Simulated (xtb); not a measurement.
xtb input (GFN1-xTB):

```bash
xtb mol.xyz --gfn 1 --sp --chrg 1 --uhf 1
```
mol.xyz:
```
2

B     -0.00000000    -0.00000000    -1.79722629
I      0.00000000     0.00000000     0.16954965
```

Output:

```
           -------------------------------------------------
          |                Calculation Setup                |
           -------------------------------------------------

           -------------------------------------------------
          |                 G F N 1 - x T B                 |
           -------------------------------------------------

        Reference                      10.1021/acs.jctc.7b00118
      * Hamiltonian:
        H0-scaling (s, p, d)           1.850000    2.250000    2.000000
        zeta-weighting                 0.000000
      * Dispersion:
        s8                             2.400000
        a1                             0.630000
        a2                             5.000000
        s9                             0.000000
      * Repulsion:
        kExp                           1.500000
        rExp                           1.000000
      * Coulomb:
        alpha                          2.000000
        third order                    atomic
        anisotropic                    false
      * Halogen bond correction:
        rad-scale                      1.300000
        damping                        0.440000

          ...................................................
          :                      SETUP                      :
          :.................................................:
          :  # basis functions                  14          :
          :  # atomic orbitals                  13          :
          :  # shells                            5          :
          :  # electrons                         9          :
          :  # halogen bonds                     0          :
          :  max. iterations                   250          :
          :  Hamiltonian                  GFN1-xTB          :
          :  restarted?                      false          :
          :  GBSA solvation                  false          :
          :  PC potential                    false          :
          :  electronic temp.          300.0000000     K    :
          :  accuracy                    1.0000000          :
          :  -> integral cutoff          0.2500000E+02      :
          :  -> integral neglect         0.1000000E-07      :
          :  -> SCF convergence          0.1000000E-05 Eh   :
          :  -> wf. convergence          0.2000000E-04 e    :
          :  Broyden damping             0.4000000          :
          :  net charge                          1          :
          :  unpaired electrons                  1          :
          ...................................................

 iter      E             dE          RMSdq      gap      omega  full diag
   1     -4.4981461 -0.449815E+01  0.892E+00    2.92       0.0  T
   2     -4.5093190 -0.111728E-01  0.125E+01    3.07       1.0  T
   3     -4.7795984 -0.270279E+00  0.189E+00    3.03       1.0  T
   4     -4.7717936  0.780477E-02  0.286E+00    3.01       1.0  T
   5     -4.7900428 -0.182492E-01  0.170E-01    3.02       1.0  T
   6     -4.7900692 -0.263533E-04  0.258E-02    3.02       2.7  T
   7     -4.7900700 -0.835104E-06  0.150E-02    3.02       4.7  T
   8     -4.7900704 -0.431606E-06  0.121E-04    3.02     582.2  T
   9     -4.7900704  0.275566E-10  0.168E-04    3.02     422.1  T

   *** convergence criteria satisfied after 9 iterations ***

         #    Occupation            Energy/Eh            Energy/eV
      -------------------------------------------------------------
         1        2.0000           -1.2149592             -33.0607
         2        2.0000           -0.8655744             -23.5535
         3        2.0000           -0.7703241             -20.9616
         4        2.0000           -0.7703241             -20.9616
         5        1.0000           -0.7048342             -19.1795 (HOMO)
         6                         -0.5938907             -16.1606 (LUMO)
         7                         -0.5938907             -16.1606
         8                         -0.4476231             -12.1804
         9                         -0.3875947             -10.5470
        10                         -0.3875947             -10.5470
       ...                                ...                  ...
        13                          0.3618811               9.8473
      -------------------------------------------------------------
                  HL-Gap            0.1109434 Eh            3.0189 eV
             Fermi-level           -0.6933399 Eh          -18.8667 eV

 SCC (total)                   0 d,  0 h,  0 min,  0.003 sec
 SCC setup                      ...        0 min,  0.000 sec (  4.500%)
 Dispersion                     ...        0 min,  0.000 sec (  2.043%)
 classical contributions        ...        0 min,  0.000 sec (  1.248%)
 integral evaluation            ...        0 min,  0.001 sec ( 21.508%)
 iterations                     ...        0 min,  0.001 sec ( 48.167%)
 molecular gradient             ...        0 min,  0.000 sec ( 12.905%)
 printout                       ...        0 min,  0.000 sec (  8.783%)

         :::::::::::::::::::::::::::::::::::::::::::::::::::::
         ::                     SUMMARY                     ::
         :::::::::::::::::::::::::::::::::::::::::::::::::::::
         :: total energy              -4.747549300800 Eh    ::
         :: gradient norm              0.058077360567 Eh/a0 ::
         :: HOMO-LUMO gap              3.018924335591 eV    ::
         ::.................................................::
         :: SCC energy                -4.790070430431 Eh    ::
         :: -> electrostatic           0.163798218806 Eh    ::
         :: repulsion energy           0.042948304662 Eh    ::
         :: dispersion energy         -0.000427175031 Eh    ::
         :: halogen bond corr.         0.000000000000 Eh    ::
         :: add. restraining           0.000000000000 Eh    ::
         :: total charge               1.000000000000 e     ::
         :::::::::::::::::::::::::::::::::::::::::::::::::::::

           -------------------------------------------------
          |                Property Printout                |
           -------------------------------------------------

    * Orbital Energies and Occupations

         #    Occupation            Energy/Eh            Energy/eV
      -------------------------------------------------------------
         1        2.0000           -1.2149592             -33.0607
         2        2.0000           -0.8655744             -23.5535
         3        2.0000           -0.7703241             -20.9616
         4        2.0000           -0.7703241             -20.9616
         5        1.0000           -0.7048342             -19.1795 (HOMO)
         6                         -0.5938907             -16.1606 (LUMO)
         7                         -0.5938907             -16.1606
         8                         -0.4476231             -12.1804
         9                         -0.3875947             -10.5470
        10                         -0.3875947             -10.5470
        11                         -0.2991956              -8.1415
        12                         -0.2991956              -8.1415
        13                          0.3618811               9.8473
      -------------------------------------------------------------
                  HL-Gap            0.1109434 Eh            3.0189 eV
             Fermi-level           -0.6933399 Eh          -18.8667 eV

  Mulliken/CM5 charges         n(s)   n(p)   n(d)
     1B     0.59772  0.45349   1.353  1.050  0.000
     2I     0.40228  0.54651   1.976  4.594  0.028

Wiberg/Mayer (AO) data.
largest (>0.10) Wiberg bond orders for each atom

 ---------------------------------------------------------------------------
Note: The following floating-point exceptions are signalling: IEEE_UNDERFLOW_FLAG IEEE_DENORMAL
normal termination of xtb
     #   Z sym  total        # sym  WBO       # sym  WBO       # sym  WBO
 ---------------------------------------------------------------------------
     1   5 B    1.988 --     2 I    1.988
     2  53 I    1.988 --     1 B    1.988
 ---------------------------------------------------------------------------

Topologies differ in total number of bonds
Writing topology from bond orders to xtbtopo.mol

 dipole moment from electron density (au)
     X       Y       Z
  -0.0000  -0.0000  -1.5873  total (Debye):    4.034

           -------------------------------------------------
          | TOTAL ENERGY               -4.747549300800 Eh   |
          | GRADIENT NORM               0.058077360567 Eh/α |
          | HOMO-LUMO GAP               3.018924335591 eV   |
           -------------------------------------------------

------------------------------------------------------------------------
------------------------------------------------------------------------
 total:
 SCF:
```
